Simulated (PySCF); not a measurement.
Compound: C₆H₁₁NO₂.
SMILES with atom numbers: `[CH2:1]=[CH:2][CH2:3][NH:4][C:5](=[O:6])[CH2:7][O:8][CH3:9]` (hydrogens: H10, H11 on C1; H12 on C2; H13, H14 on C3; H15 on N4; H16, H17 on C7; H18, H19, H20 on C9)

Computed with PySCF 2.14.0, PBE0-D3(BJ)/def2-SVP geometry optimisation, gas phase.

(1) List the bond lengths, angles and torsions at this level.

Answers

(1) 
| bond | length (Å) |
| --- | --- |
| C1=C2 | 1.333 |
| C2–C3 | 1.498 |
| C3–N4 | 1.441 |
| N4–C5 | 1.351 |
| C5=O6 | 1.216 |
| C5–C7 | 1.519 |
| C7–O8 | 1.395 |
| O8–C9 | 1.395 |
| C1–H10 | 1.095 |
| C1–H11 | 1.093 |
| C2–H12 | 1.097 |
| C3–H13, C3–H14 | 1.103 |
| N4–H15 | 1.014 |
| C7–H16, C7–H17 | 1.108 |
| C9–H18, C9–H19, C9–H20 | 1.104 |

Bonds in one row agree within 0.01 Å and their mean is given. A selection of angles:
| angle | degrees |
| --- | --- |
| C2–C1–H10 | 121.3 |
| C2–C1–H11 | 121.7 |
| H10–C1–H11 | 117.0 |
| C1–C2–C3 | 124.8 |
| C1–C2–H12 | 119.9 |
| C3–C2–H12 | 115.4 |
| C2–C3–N4 | 112.4 |
| C2–C3–H13 | 110.4 |
| N4–C3–H13 | 105.6 |
| N4–C3–H14 | 110.7 |
| H13–C3–H14 | 107.5 |
| C3–N4–C5 | 122.6 |
| C3–N4–H15 | 120.5 |
| C5–N4–H15 | 116.8 |
| N4–C5–O6 | 125.1 |
| N4–C5–C7 | 114.3 |
| O6–C5–C7 | 120.6 |
| C5–C7–O8 | 111.5 |
| C5–C7–H16 | 107.2 |
| O8–C7–H16 | 111.9 |
| H16–C7–H17 | 106.8 |
| C7–O8–C9 | 114.1 |
| O8–C9–H18 | 111.7 |
| O8–C9–H20 | 107.9 |
| H18–C9–H19 | 108.1 |
| H18–C9–H20 | 108.6 |

Torsions: C1–C2–C3–N4 125° (anticlinal); C2–C3–N4–C5 117° (anticlinal); C3–N4–C5–O6 2° (synperiplanar); N4–C5–C7–O8 2° (synperiplanar); C5–C7–O8–C9 180° (antiperiplanar). The mirror-image conformer, all signs reversed, is as good.

N4 (amide nitrogen) is planar (angles 122.6°, 120.5° and 116.8°, sum 359.9°, 0.02 Å off the plane of its three neighbours). The 3 C–O bonds span 1.216 Å (C5=O6, drawn double) to 1.395 Å (O8–C9, drawn single), a spread of 0.179 Å. The 2 C–N bonds span 1.351 Å (N4–C5, drawn single) to 1.441 Å (C3–N4, drawn single), a spread of 0.090 Å. H15 on N4 lies 2.08 Å from O8, 4 bonds away (angle at H 108°; Bondi radii sum to 2.72 Å). The C–C distances run from 1.333 Å (C1=C2, drawn double) to 1.519 Å (C5–C7, drawn single), a spread of 0.186 Å. Of the pairs four or more bonds apart, those above aside, O6···H13 is among the closest relative to their van der Waals radii: 2.34 Å, 86 % of the sum of Bondi's values.

Point group: C1 (no symmetry element, even within 0.4 Å). Stationary, but not proved a minimum. One conformer, not necessarily the lowest.

Cost: about 2.9 min of CPU time on one thread; the machine was shared, so the figure is rough. That covers the optimisation of the geometry.
